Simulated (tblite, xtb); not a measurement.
C$_{4}$H$_{10}$N, charge -1, singlet, geometry from GFN2-xTB (a state made from the parent by changing its charge). Base run: GFN1-xTB (xtb).

Here is a job for xtb.
```
$ xtb mol.xyz --gfn 1 --chrg -1 --json

# file mol.xyz
15

C      0.15440804     1.18134810    -0.96239421
C      0.06778633     0.03155092     0.15198569
C      0.56023097    -1.27711939    -0.63303642
C     -1.43442923    -0.17806727     0.43828225
N      0.71118369     0.29712686     1.34158682
H     -0.42593634     0.94049952    -1.85776302
H     -0.21990730     2.11265907    -0.53884290
H      1.19501760     1.33253437    -1.25114456
H      0.48167996    -2.13754304     0.03055132
H     -0.02804130    -1.46994095    -1.53483936
H      1.60655609    -1.16055783    -0.91714815
H     -1.55664959    -1.00502235     1.13476618
H     -1.84095740     0.71730888     0.90402763
H     -1.99577242    -0.39299557    -0.47436745
H      1.71774819     0.43689573     1.14462862
```

Programs used: tblite, xtb; a row that names a program was run with it.

The base run was repeated with changes; each row names its change, and settings that it needs were set with it.

```csv
change,ΔE vs base (kJ/mol),HOMO-LUMO gap (eV),SCF cycles
base,0.00,3.75,10
etemp = 3000,-0.10,3.76,10
acc = 1000,0.00,3.75,6
"program = tblite; method = gfn1; option = (--alpb, water)",-229.4,-,-
acc = 0.1,0.00,3.75,11
"program = tblite; method = gfn1; option = (--guess, eeq)",0.00,-,-
acc = 30,0.00,3.75,7
```

ALPB and GBSA are two models with their own fitted parameters for each solvent, which aren't always the measured dielectric constant.
